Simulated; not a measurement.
Valence configurations of Ra (all share [Rn]). Method: scalar-relativistic Kohn-Sham, BLYP, spin-polarised, spherical densities, point nucleus; open shells are filled with parallel spins first (spin-orbit coupling, left out, can overturn this in heavy ions); computed with a radial shooting solver on a logarithmic mesh with Libxc functionals. Energies are relative to 7s2; eigenvalues in eV for spin up.

valence      E (eV)  moment (Bohr magnetons)   e(6d)   e(7p)   e(7s)
7s2           0.000                        0       -       -  -3.136
7s1.5 7p0.5   1.102                        1       -  -1.258  -3.660
6d1 7s1       1.729                        2  -1.170       -  -3.240
7s1 7p1       2.124                        2       -  -1.591  -4.121
6d2           3.794                        2  -1.091       -       -

NIST lists [Rn] 7s2 as the ground configuration; this level of theory agrees among the configurations tried. The energies are those of spherical high-spin densities, not of single terms. No valid solution was reached for [Rn] 5f1 7s1; [Rn] 5f0.5 6d1 7s0.5; [Rn] 5f0.5 6d1.5; [Rn] 5f0.5 7s1.5.

Timing: 9 timed runs behind this (4 unconverged or failed) lasted 0.32 to 3.5 s of wall time each (median 0.35 s), on one thread (processor not recorded).
